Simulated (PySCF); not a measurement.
PySCF input:

```python
from pyscf import gto, scf, dft

mol = gto.M(
    atom='''
    In   -0.00000000   -0.00000000   -1.45502438
    I     0.00000000    0.00000000    1.34521122
    ''',
    basis='def2-tzvpd',
    ecp='def2-tzvp',
    charge=0,
    spin=2,
    symmetry='C2v',
    verbose=4,
)

mf = dft.UKS(mol, xc='tpss').density_fit(auxbasis='def2-universal-jkfit')
mf.grids.level = 3
mf.conv_tol = 1e-9
mf.max_cycle = 100
mf.max_memory = 1500
mf.kernel()
if not mf.converged:
    mf = mf.newton()
    mf.kernel(mf.make_rdm1())
mf.analyze()
```

**Question.** What final total energy does it print?

**Answer.** -487.62662 Eh (TPSS/def2-TZVPD).

This is an excited triplet: at this geometry the singlet lies 2.95 eV lower at CCSD(T)/CBS(def2-TZVPPD,def2-QZVPPD).
